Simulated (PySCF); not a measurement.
Isomers of C3H12Si4, mass 160.002 u with the commonest isotopes. Method used: PBE0/pcSseg-1 in PySCF (dipole) on a GFN2-xTB geometry, gas phase. One conformer each, none proved a minimum here; rigid rotors.

Task: Order these by rotational constant C, largest first.
A. `[CH:1]#[C:2][SiH2:3][SiH2:4][SiH2:5][SiH2:6][CH3:7]` with C2–Si3–Si4–Si5 -86°, Si3–Si4–Si5–Si6 155°, Si4–Si5–Si6–C7 26°
B. `[CH2:1]=[CH:2][Si@@H:3]1[SiH2:4][SiH2:5][Si@H:6]1[CH3:7]` with C1–C2–Si3–Si4 -130°
C. `[SiH3:1][SiH:2]([SiH3:3])[SiH2:4][CH:5]1[CH:6]=[CH:7]1` with Si1–Si2–Si4–C5 -48°, Si2–Si4–C5–C6 30°
D. `CC1=C[SiH2][Si@H]([SiH3])[SiH2]1`

Result: B (638.6 MHz), D (602.5 MHz), C (562.8 MHz), A (411.7 MHz).

Task: Order these by out-of-plane moment Σ m c² = (Ia + Ib − Ic)/2, largest first.
A. `[SiH3:1][SiH2:2][C@H:3]1[CH:4]=[CH:5][SiH2:6][SiH2:7]1` with Si1–Si2–C3–C4 53°, Si2–C3–C4–C5 111°, C4–C5–Si6–Si7 5°, C5–Si6–Si7–C3 -10°, Si2–C3–Si7–Si6 -107°
B. `C1=C([SiH2][Si@@H]([SiH3])[SiH2]1)C`
C. `[CH2:1]=[CH:2][Si@@H:3]1[SiH2:4][SiH2:5][Si@H:6]1[CH3:7]` with C1–C2–Si3–Si4 -130°
D. `[CH:1]#[C:2][SiH2:3][SiH2:4][SiH2:5][SiH2:6][CH3:7]` with C2–Si3–Si4–Si5 -86°, Si3–Si4–Si5–Si6 155°, Si4–Si5–Si6–C7 26°
E. `[SiH3:1][SiH:2]([SiH3:3])[SiH2:4][CH:5]1[CH:6]=[CH:7]1` with Si1–Si2–Si4–C5 -48°, Si2–Si4–C5–C6 30°

Result: D (93.68 u·Å²), C (66.82 u·Å²), B (49.34 u·Å²), A (44.96 u·Å²), E (42.30 u·Å²).

Task: Order these by dipole moment, smallest first.
A. `[SiH3:1][SiH:2]([SiH3:3])[SiH2:4][CH:5]1[CH:6]=[CH:7]1` with Si1–Si2–Si4–C5 -48°, Si2–Si4–C5–C6 30°
B. `CC1=C[SiH2][Si@H]([SiH3])[SiH2]1`
C. `[SiH3:1][SiH2:2][C@H:3]1[CH:4]=[CH:5][SiH2:6][SiH2:7]1` with Si1–Si2–C3–C4 53°, Si2–C3–C4–C5 111°, C4–C5–Si6–Si7 5°, C5–Si6–Si7–C3 -10°, Si2–C3–Si7–Si6 -107°

Result: C (0.48 D), B (0.80 D), A (1.33 D).

```json
{"SMILES": "CC1=C[SiH2][Si@H]([SiH3])[SiH2]1", "point group": "C1", "Ia (u·Å²)": "275.42", "Ib (u·Å²)": "662.04", "Ic (u·Å²)": "838.77", "κ": "-0.74", "μa (D)": "0.78", "μb (D)": "0.18", "μc (D)": "0.08"}
{"SMILES": "C#C[SiH2][SiH2][SiH2][SiH2]C", "point group": "C1", "Ia (u·Å²)": "227.90", "Ib (u·Å²)": "1186.86", "Ic (u·Å²)": "1227.41", "κ": "-0.98", "μa (D)": "0.57", "μb (D)": "0.04", "μc (D)": "0.54"}
{"SMILES": "[SiH3][SiH]([SiH3])[SiH2]C1C=C1", "point group": "C1", "Ia (u·Å²)": "310.48", "Ib (u·Å²)": "672.09", "Ic (u·Å²)": "897.97", "κ": "-0.64", "μa (D)": "1.14", "μb (D)": "0.47", "μc (D)": "0.51"}
{"SMILES": "C=C[Si@@H]1[SiH2][SiH2][Si@H]1C", "point group": "C1", "Ia (u·Å²)": "347.34", "Ib (u·Å²)": "577.66", "Ic (u·Å²)": "791.37", "κ": "-0.42", "μa (D)": "0.31", "μb (D)": "0.79", "μc (D)": "0.12"}
{"SMILES": "[SiH3][SiH2][C@H]1C=C[SiH2][SiH2]1", "point group": "C1", "Ia (u·Å²)": "208.13", "Ib (u·Å²)": "782.92", "Ic (u·Å²)": "901.13", "κ": "-0.91", "μa (D)": "0.18", "μb (D)": "0.05", "μc (D)": "0.44"}
```

Cost: 5 timed runs behind this (PBE0/pcSseg-1 NMR shielding; inputs of 19 atoms) took 44 to 80 s of wall time each (median 67 s), on one thread of Arm Neoverse N1 or Arm Neoverse V1. The hosts were shared with other jobs.
